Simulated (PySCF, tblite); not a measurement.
Isomers of C6H11FSi2, one GFN2-xTB conformer each. Single-point energies are computed at PBE0/pcSseg-1 (PySCF, gas phase, no added dispersion term), electronic only.

Task: Rank them by PBE0/pcSseg-1 energy, lowest first (kcal/mol).
A. `[CH:1]#[C:2][SiH2:3][Si@H:4]1[CH2:5][C@H:6]([CH2:7][F:8])[CH2:9]1` with C2–Si3–Si4–C5 147°, C5–C6–C7–F8 -177°, Si3–Si4–C5–C6 124°, Si4–C5–C6–C7 106°, C5–C6–C9–Si4 11°, Si3–Si4–C9–C6 -124°
B. `[CH3:1][C:2]#[C:3][Si@@H:4]1[CH2:5][SiH2:6][C@@H:7]([F:8])[CH2:9]1` with C3–Si4–C5–Si6 -126°, Si4–C5–Si6–C7 -10°, C5–Si6–C7–F8 -85°, Si6–C7–C9–Si4 -42°
C. `[CH:1]#[C:2][CH2:3][CH2:4][Si:5]1([F:6])[CH2:7][SiH2:8][CH2:9]1` with C2–C3–C4–Si5 66°, C3–C4–Si5–F6 58°

Result: C (0.0), B (27.4), A (60.2).

As drawn, the lowest has an Si–F bond, which the highest lacks; the highest has an Si–Si bond, which the lowest lacks. GFN2-xTB itself gives, in the same order: 0.0, 16.2, 36.3. Both levels put the same isomer lowest; measured from each level's own lowest isomer, the values differ by up to 23.9 kcal/mol (C#C[SiH2][Si@H]1C[C@H](CF)C1: 36.3 against 60.2).

Task: Which frontier levels, dipoles and rotational constants go with these structures?

Result: 
| SMILES | HOMO (eV, PBE0/pcSseg-1) | LUMO (eV) | dipole (D) | A, B, C (MHz) |
| --- | --- | --- | --- | --- |
| C#CCC[Si]1(F)C[SiH2]C1 | -7.59 | 0.38 | 1.72 | 1852, 764.3, 642.5 |
| CC#C[Si@@H]1C[SiH2][C@@H](F)C1 | -7.52 | 0.12 | 2.97 | 2476, 544.7, 499.0 |
| C#C[SiH2][Si@H]1C[C@H](CF)C1 | -7.66 | -0.77 | 1.61 | 3433, 428.3, 414.6 |

Task: What happens when harmonic zero-point energies from GFN2-xTB frequencies are added?

Result: 
| SMILES | ZPE (kcal/mol) | electronic (kcal/mol) | with ZPE (kcal/mol) |
| --- | --- | --- | --- |
| C#CCC[Si]1(F)C[SiH2]C1 | 92.0 | 0.0 | 0.0 |
| CC#C[Si@@H]1C[SiH2][C@@H](F)C1 | 90.8 | 27.4 | 26.2 |
| C#C[SiH2][Si@H]1C[C@H](CF)C1 | 90.9 | 60.2 | 59.2 |

The zero-point energies span 1.2 kcal/mol. The order is unchanged.

Wall times with 20 atoms in the input: PBE0/pcSseg-1 NMR shielding in PySCF (3 runs), 79 s to 2.1 min each. They ran on one thread of Arm Neoverse N1 or Intel Xeon at 2.5 GHz. The hosts were shared with other jobs, which can slow a run.
